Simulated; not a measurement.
The numbers below are computed, except where a source is named.
All-electron atom: Am60+ in [Ar] 3d10 4s2 4p5.

Level of theory: non-relativistic Kohn-Sham, PBE, spin-polarised, spherical densities, point nucleus; open shells are filled with parallel spins first (spin-orbit coupling, left out, can overturn this in heavy ions); relativity is left out, which matters for an element this heavy (a radial shooting solver on a logarithmic mesh with Libxc functionals).

Energy parts (hartree):
| part | energy |
|---|---|
| total | -24757.7680 |
| kinetic | 24755.7754 |
| electron-nucleus | -53487.0018 |
| Hartree | 4289.4803 |
| exchange-correlation | -316.0218 |

Orbitals (lengths in bohr, moments of r in powers of bohr; <r^-3> diverges for s and p1/2):
| orbital | occ. | eigenvalue (hartree) | <r^-3> |
|---|---|---|---|
| 1s up | 1 | -4075.138 | - |
| 1s down | 1 | -4075.087 | - |
| 2s up | 1 | -816.6151 | - |
| 2s down | 1 | -816.5891 | - |
| 2p up | 3 | -795.3984 | 31190 |
| 2p down | 3 | -795.3548 | 31190 |
| 3s up | 1 | -296.4192 | - |
| 3s down | 1 | -296.3775 | - |
| 3p up | 3 | -286.4456 | 7433 |
| 3p down | 3 | -286.3972 | 7432 |
| 3d up | 5 | -268.2734 | 1355 |
| 3d down | 5 | -268.2293 | 1355 |
| 4s up | 1 | -148.4645 | - |
| 4s down | 1 | -148.2614 | - |
| 4p up | 3 | -143.8902 | 2595 |
| 4p down | 2 | -143.6884 | 2595 |

The highest occupied level is 4p down at -3910.0 eV. The density falls to 0.001 e/bohr^3 at r = 0.79 bohr. The spin density at the nucleus is -2.433 e/bohr^3 (1s -4.057, 2s 0.446, 3s -0.057, 4s 1.235). Summed over all electrons, <r^2> = 1.201 bohr^2, which gives a Langevin (diamagnetic) susceptibility term of -0.951 x 10^-6 cm^3/mol. The electron density at the nucleus is 6.206e+05 e/bohr^3. Virial ratio -V/T = 2.00008. Spin moment in Bohr magnetons: 1.

Time and hardware: the run behind this needed 0.12 s of wall time on one thread (processor not recorded).
